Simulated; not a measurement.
Polarisabilities and homonuclear dispersion coefficients (atomic units). Method: scalar-relativistic Kohn-Sham, LDA (Slater exchange, Perdew-Wang correlation), spin-polarised, spherical densities, finite nucleus; open shells are filled with parallel spins first (spin-orbit coupling, left out, can overturn this in heavy ions); Fermi nuclear charge, rms radius of each element as measured or else 0.836 A^(1/3) + 0.57 fm; computed with a radial shooting solver on a logarithmic mesh with Libxc functionals. Response by self-consistent Sternheimer equations with the Hartree and adiabatic LDA kernel, the relativistic mass of each level held fixed and spin-orbit coupling left out. For heavy and open-shell atoms this level of theory can miss by tens of per cent. "Uncoupled" leaves out the induced potential. Quadrupole and octupole values are given only where no p, d or f shell is open.

| species | configuration | alpha1 (bohr^3) | alpha1, uncoupled | C6 | recommended alpha1 |
|---|---|---|---|---|---|
| Rh2+ | [Kr] 4d7 | 7.723 | 11.53 | 41.36 | - |
| Pu3+ | [Rn] 5f5 | 9.707 | 20.68 | - | - |
| Pb+ | [Hg] 6p1 | 26.51 | 43.25 | 226.0 | - |
| Tc | [Kr] 4d5 5s2 | 75.74 | 147.4 | 850.5 | 79 +/- 10 |
| Nd | [Xe] 4f4 6s2 | 188.8 | 417.5 | 3125 | 208 +/- 20 |
| Pr3+ | [Xe] 4f2 | 7.319 | 13.17 | 44.13 | - |

Recommended values: Schwerdtfeger and Nagle, table of static dipole polarisabilities (2023 update), measured or computed.

Timing: 6 timed runs behind this took 0.87 to 1.8 s of wall time each (median 1.4 s), on one thread (processor not recorded).
